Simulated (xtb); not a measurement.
xtb was given this input:
```
$ xtb mol.xyz --gfn 2 --chrg 1 --alpb toluene --json

# file mol.xyz
5

C     -1.78585187    -0.11350895     0.03121048
Te     0.32967253     0.01682145    -0.00433466
H     -2.16148071    -0.84754375    -0.69940252
H     -2.16932593    -0.24143550     1.05604311
H     -2.09705358     0.89531761    -0.31850103
```

The input sets no unpaired electrons, so CH3Te+ is run as a singlet; the triplet, which may lie lower, was not tried.

Question: Estimate the partial charges in atom order that xtb with GFN2-xTB with ALPB(toluene) returns for this input.

Answer: C1 -0.08, Te2 0.33, H3 0.26, H4 0.26, H5 0.24

Question: Predict the HOMO-LUMO gap from GFN2-xTB with ALPB(toluene).

Answer: 0.02 eV. The two frontier levels are nearly degenerate and share two electrons by fractional occupation (1.24 and 0.76), so this is not the gap of a well-defined closed-shell state.
